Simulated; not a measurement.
Ionisation ladder of boron, from B to B4+. Each ion is in the ground configuration listed by NIST, and IE = E(next ion) - E(this ion), with E = 0 for the bare nucleus. Method: non-relativistic Kohn-Sham, PBEsol, spin-polarised, spherical densities, point nucleus; open shells are filled with parallel spins first; computed with a radial shooting solver on a logarithmic mesh with Libxc functionals.

| species | configuration | E (hartree) | IE, Delta-SCF (eV) | -e(HOMO) (eV) | HOMO | IE, NIST (eV) | kind | error (eV) |
|---|---|---|---|---|---|---|---|---|
| B | [He] 2s2 2p1 | -24.47226 | 8.415 | 3.977 | 2p up | 8.298 | exp. | +0.117 |
| B+ | [He] 2s2 | -24.16300 | 24.414 | 19.373 | 2s | 25.155 | exp. | -0.741 |
| B2+ | [He] 2s1 | -23.26580 | 37.984 | 32.459 | 2s up | 37.931 | exp. | +0.053 |
| B3+ | [He] | -21.86991 | 257.40 | 230.10 | 1s | 259.37 | theory | -2.0 |
| B4+ | 1s1 | -12.41048 | 337.71 | 307.05 | 1s up | 340.23 | theory | -2.5 |

Reference values: NIST Atomic Spectra Database (exp. = measured, semi-emp. = semi-empirical, theory = theoretical value adopted there). The ionisation energy per charge of the ion left behind rises most, in proportion, at B3+ ([He]), from 12.661 to 64.351 eV. Against the entries that are not theoretical the mean signed error is -0.5 % and the largest -2.9 %. Open shells are spherical and high-spin; term and fine-structure splittings are not resolved.

Cost: 5 timed runs behind this needed 0.04 to 3.5 s of wall time each (median 0.06 s), on one thread (processor not recorded).
